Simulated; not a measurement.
Neutral ytterbium, configuration [Kr] 4d10 4f14 5s2 5p5 6s2 5f1 (not the ground configuration).

Calculated with a radial shooting solver on a logarithmic mesh with Libxc functionals: scalar-relativistic Kohn-Sham, SOGGA, spin-polarised, spherical densities, finite nucleus; open shells are filled with parallel spins first (spin-orbit coupling, left out, can overturn this in heavy ions); Fermi nuclear charge, rms radius 5.3108 fm.

Energy parts (Ry):
part                       energy
total                 -28104.1352
kinetic                30617.4147
electron-nucleus      -69136.0776
Hartree                10989.4687
exchange-correlation    -574.9410

Orbitals (lengths in bohr, moments of r in powers of bohr; r(90%) holds 90 % of the orbital's charge):
| orbital | occ. | eigenvalue (Ry) | r(90%) |
|---|---|---|---|
| 1s up | 1 | -4499.142 | 0.0357 |
| 1s down | 1 | -4499.136 | 0.0357 |
| 2s up | 1 | -762.9493 | 0.129 |
| 2s down | 1 | -762.9463 | 0.129 |
| 2p up | 3 | -672.7193 | 0.121 |
| 2p down | 3 | -672.7145 | 0.121 |
| 3s up | 1 | -172.5073 | 0.318 |
| 3s down | 1 | -172.5049 | 0.318 |
| 3p up | 3 | -145.2968 | 0.323 |
| 3p down | 3 | -145.2939 | 0.323 |
| 3d up | 5 | -112.1163 | 0.305 |
| 3d down | 5 | -112.1131 | 0.305 |
| 4s up | 1 | -34.51522 | 0.702 |
| 4s down | 1 | -34.51024 | 0.702 |
| 4p up | 3 | -25.58452 | 0.755 |
| 4p down | 3 | -25.57891 | 0.755 |
| 4d up | 5 | -13.82134 | 0.844 |
| 4d down | 5 | -13.81322 | 0.843 |
| 4f up | 7 | -0.97949 | 1.34 |
| 4f down | 7 | -0.95663 | 1.33 |
| 5s up | 1 | -4.81739 | 1.73 |
| 5s down | 1 | -4.75443 | 1.73 |
| 5p up | 3 | -2.75846 | 2.08 |
| 5p down | 2 | -2.69351 | 2.09 |
| 5f up | 1 | -0.03312 | 22.8 |
| 6s up | 1 | -0.66786 | 4.79 |
| 6s down | 1 | -0.65786 | 4.82 |

The highest occupied level is 5f up at -0.451 eV. The density falls to 0.001 e/bohr^3 at r = 4.68 bohr. The spin density at the nucleus is -0.786 e/bohr^3 (1s -0.746, 2s 0.195, 3s 0.386, 4s 0.107, 5s -2.547, 6s 1.819).

Empty levels of this run are not shown, since the potential may be unsettled where no density lies.

Time and hardware: the run behind this took 0.67 s (wall time) on one thread (processor not recorded).
